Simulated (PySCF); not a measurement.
Several orderings of computed values.

All species are isolated and taken at one optimised geometry (atoms past krypton carry core potentials, spin–orbit coupling is left out). Electronic properties by PySCF.

The conformers computed, where there is a choice (atom-mapped SMILES and torsion angles):
- `[CH3:1][c:2]1[cH:3][cH:4][c:5]([CH3:6])[c:7]([SH:8])[cH:9]1`: H–S8–C7–C5 -41°
- `[CH3:1][S:2][GeH2:3][CH:4]1[CH2:5][CH2:6]1`: C1–S2–Ge3–C4 -57°, S2–Ge3–C4–C5 91°
- `[CH2:1]=[C:2]1[CH:3]=[C:4]([CH3:5])/[C:6]1=[CH:7]/[S:8][CH3:9]`: C6–C7–S8–C9 178°
- `[CH3:1][O:2][c:3]1[cH:4][cH:5][c:6]2[c:7]([CH3:8])[cH:9][c:10](=[O:11])[o:12][c:13]2[cH:14]1`: C1–O2–C3–C4 180°
- `[CH3:1][N:2]([CH3:3])[c:4]1[cH:5][cH:6][c:7]([N:8]([CH3:9])[CH3:10])[cH:11][cH:12]1`: C1–N2–C4–C5 179°, C6–C7–N8–C9 0°

(1) Rank by HOMO–LUMO gap, lowest first (B3LYP/def2-SVPD at PBE0-D3(BJ)/def2-SVP geometries).
A. `[H][Si](C)(C)N=C=O`
B. `C[S][GeH2][CH]1CC1`
C. `Cc1ccc(C)c(S)c1`
D. `C=C1C=C(C)/C1=C/SC`

(2) Rank by dipole moment, highest first (B3LYP/def2-SVPD at PBE0-D3(BJ)/def2-SVP geometries).
A. `C=C1C=C(C)/C1=C/SC`
B. `COc1ccc2c(C)cc(=O)oc2c1`
C. `CC#[N]->[Cu][I]`
D. `C[S][GeH2][CH]1CC1`

(3) Rank by electronic spatial extent ⟨r²⟩ about the centre of nuclear charge, highest first (B3LYP/def2-SVPD at PBE0-D3(BJ)/def2-SVP geometries).
A. `C[SiH](C)N=C=O`
B. `C=C1C=C(C)/C1=C/SC`
C. `C[S][GeH2][CH]1CC1`
D. `Cc1ccc(C)c(S)c1`
E. `COC1=CC2=C(C=C1)C(C)=CC(=O)O2`

(4) By how much do the two ends of that ranking differ?

(5) Rank by lowest singlet excitation, lowest first (TDDFT B3LYP/def2-SVPD at PBE0-D3(BJ)/def2-SVP geometries).
A. `[H][Si](C)(C)N=C=O`
B. `C=C1C=C(C)/C1=C/SC`
C. `CC1=CC(S)=C(C)C=C1`
D. `CC#[N]->[Cu][I]`

(6) By how much do the two ends of that ranking differ?

(7) Rank by static isotropic polarisability, highest first (B3LYP/def2-SVPD at PBE0-D3(BJ)/def2-SVP geometries).
A. `[H][Si](C)(C)N=C=O`
B. `CC#[N]->[Cu][I]`
C. `Cc1ccc(C)c(S)c1`
D. `COc1ccc2c(oc(cc2C)=O)c1`
E. `C=C1C=C(C)/C1=C/SC`

(8) By how much do the two ends of that ranking differ?

(9) Rank by smallest rotational constant, highest first (PBE0-D3(BJ)/def2-SVP).
A. `C1(/C(C=C1C)=C)=C/SC`
B. `c1(N(C)C)ccc(N(C)C)cc1` [SMILES of the parent framework; charge +1 and doublet state]
C. `CC#[N]->[Cu][I]`
D. `Brc1cpco1`

## Answers

(1) D (4.53 eV), C (5.59 eV), B (6.31 eV), A (8.15 eV).

(2) C (11.29 D), B (4.83 D), A (2.38 D), D (2.16 D).

(3) E (3056 bohr²), B (1801 bohr²), D (1571 bohr²), C (1216 bohr²), A (946 bohr²).

(4) By 2110 bohr², between `COc1ccc2c(C)cc(=O)oc2c1` and `[H][Si](C)(C)N=C=O`.

(5) D (3.75 eV), B (3.93 eV), C (4.81 eV), A (7.14 eV).

(6) By 3.39 eV, between `[H][Si](C)(C)N=C=O` and `CC#[N]->[Cu][I]`.

(7) D (149.7 au), E (130.1 au), C (118.4 au), B (100.8 au), A (73.4 au).

(8) By 76.3 au, between `COc1ccc2c(C)cc(=O)oc2c1` and `[H][Si](C)(C)N=C=O`.

(9) D (0.842 GHz), A (0.627 GHz), C (0.473 GHz), B (0.402 GHz).

Wall time of the runs: PBE0-D3(BJ)/def2-SVP geometry optimisation (4 runs, 8 to 28 atoms), 39 s to 20 min each; TDDFT B3LYP/def2-SVPD (6 runs, 8 to 24 atoms), 69 s to 4.4 min each. They ran on one thread of various Arm Neoverse processors (where recorded). The times give a sense of scale, and aren't a controlled comparison. Some hosts were shared, so the times are rough.
